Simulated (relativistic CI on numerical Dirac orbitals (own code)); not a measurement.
**Ra⁶¹⁺: q coefficients and field-shift factors**

Computed by Dirac-Coulomb-Breit CI, KLI orbitals optimised for each configuration, derivatives by finite differences, unscaled Slater integrals, QED left out (own radial code, finite nucleus).

CI space (outside the closed core [Ne]): 3s2.3p6.3d9, 3s2.3p5.3d10, 3s.3p6.3d10, 3s2.3p6.3d8.4s, 3s2.3p6.3d8.4p, 3s2.3p4.3d10.4s, 3s2.3p6.3d8.4d, 3s2.3p4.3d10.4p. Levels of other configurations are missing.

With x = (α/α₀)² − 1 an excitation energy changes as ω = ω₀ + qx; K = 2q/ω₀ is the relative enhancement. Terms are leading LS components, so labels can repeat. The field-shift factor is F = δν/δ⟨r²⟩ for the transition from the lowest level.

Lowest level 3s2.3p6.3d9 2D_5/2.

| Level | ω₀ (cm⁻¹) | q (cm⁻¹) | F (GHz/fm²) |
| --- | --- | --- | --- |
| 3s2.3p6.3d9 2D_3/2 | 1236184 | 1.267e+06 | 71 |
| 3s2.3p5.3d10 2P°_3/2 | 5178614 | 1.531e+06 | 158 |
| 3s2.3p5.3d10 2P°_1/2 | 11145962 | 9.632e+06 | -2640 |
| 3s.3p6.3d10 2S_1/2 | 13782905 | 1.035e+07 | -28500 |
| 3s2.3p6.3d8.4s 4F_9/2 | 19995026 | -4.091e+06 | 10600 |
| 3s2.3p6.3d8.4s 2F_7/2 | 20027074 | -4.083e+06 | 10600 |
| 3s2.3p6.3d8.4s 2D_5/2 | 20096457 | -4.082e+06 | 10600 |
| 3s2.3p6.3d8.4s 2D_3/2 | 20112925 | -4.076e+06 | 10600 |
| 3s2.3p6.3d8.4s 2S_1/2 | 20312064 | -4.055e+06 | 10600 |
| 3s2.3p6.3d8.4p 4D°_7/2 | 21078859 | -3.81e+06 | 1500 |
| 3s2.3p6.3d8.4p 2G°_9/2 | 21090346 | -3.814e+06 | 1500 |
| 3s2.3p6.3d8.4p 2P°_3/2 | 21175339 | -3.802e+06 | 1500 |
| 3s2.3p6.3d8.4p 2F°_5/2 | 21181371 | -3.804e+06 | 1500 |
| 3s2.3p6.3d8.4s 4F_7/2 | 21224560 | -2.811e+06 | 10700 |
| 3s2.3p6.3d8.4s 4F_5/2 | 21233966 | -2.807e+06 | 10700 |
| 3s2.3p6.3d8.4s 4P_5/2 | 21323903 | -2.805e+06 | 10700 |
| 3s2.3p6.3d8.4s 4P_3/2 | 21332812 | -2.801e+06 | 10700 |
| 3s2.3p6.3d8.4s 2G_9/2 | 21370480 | -2.825e+06 | 10700 |
| 3s2.3p6.3d8.4s 2G_7/2 | 21379165 | -2.819e+06 | 10700 |
| 3s2.3p6.3d8.4s 4P_3/2 | 21379648 | -2.792e+06 | 10700 |
| 3s2.3p6.3d8.4p 2P°_1/2 | 21387617 | -3.777e+06 | 1500 |
| 3s2.3p6.3d8.4s 2P_1/2 | 21400585 | -2.787e+06 | 10700 |
| 3s2.3p6.3d8.4p 4G°_7/2 | 22304696 | -2.536e+06 | 1570 |

At this charge energies of transitions that change n are usually good to better than 1 %, and those within a shell (Δn = 0) to a few per cent.

(1) Which transition from the lowest level has the largest |K|?

Results:

(1) 3s2.3p6.3d9 2D_3/2 at 1236184 cm⁻¹, K = 2.05.
